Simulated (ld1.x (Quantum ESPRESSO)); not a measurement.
What one change does to a pseudopotential (Ra (Z = 88), TM)

```
Element                 : radium (Ra)
Generator               : ld1.x (Quantum ESPRESSO) 7.5
Type                    : norm-conserving Troullier–Martins (Kleinman–Bylander form)
Functional              : PBEsol
Relativity              : scalar-relativistic
Frozen core             : [Rn]
Valence charge          : 2
Reference configuration : 6d0 7s2 7p0
Partial waves           : 7s (bound): rc 4.20 bohr; 6d (bound, empty): rc 4.20 bohr; 7p (bound, empty): rc 4.00 bohr
Local potential         : the p channel
Core correction         : none
```

Change: all radii scaled by about 1.32 (s 5.56, p 5.30, d 5.56 bohr).

Cutoffs: the cutoffs (Ry, on a coarse ladder) from which the occupation-weighted sum of valence levels, in a spherical-Bessel basis at the reference potential, stays within 10 and 1 mRy of its value at 400 Ry; they do not see the model core or the augmentation charge, which bear on the density cutoff. Errors are all-electron minus pseudo energies relative to the spin-unpolarised reference configuration.

How do hardness, ghosts and transferability respond?

Both files are so soft that the ladder of cutoffs tells neither apart; the bound ghost in s disappears; of the 7 tests that both files solve, the error grows in 1 and shrinks in 4 by more than 15 % and 0.3 meV (median size 29.3 → 8.3 meV).

```tsv
quantity	base	changed
cutoff, loose	6 Ry	6 Ry
cutoff, tight	6 Ry	6 Ry
bound ghosts	s	none
error for 6d0 7s1 7p0, meV [ΔE 5.47 eV]	-3.9	-8.3
error for 6d0 7s1.5 7p0, meV [ΔE 2.18 eV]	-2.6	-2.6
error for 6d0 7s1 7p1, meV [ΔE 2.37 eV]	+29	-3.8
error for 6d1 7s0 7p0, meV [ΔE 7.09 eV]	+52	-47
error for 6d1 7s1 7p0, meV [ΔE 1.99 eV]	+61	+25
error for 6d0 7s0 7p1, meV [ΔE 8.54 eV]	+256	+56
error for 6d0.5 7s1.5 7p0, meV [ΔE 0.99 eV]	+23	+5.3
```

 A true bound ghost makes a file unfit for plane-wave use even where its test errors are small: the radial tests pick states by their node count and pass the ghost by.

Time and hardware: two timed runs behind this took 4.3 s of wall time each, on one thread (processor not recorded).
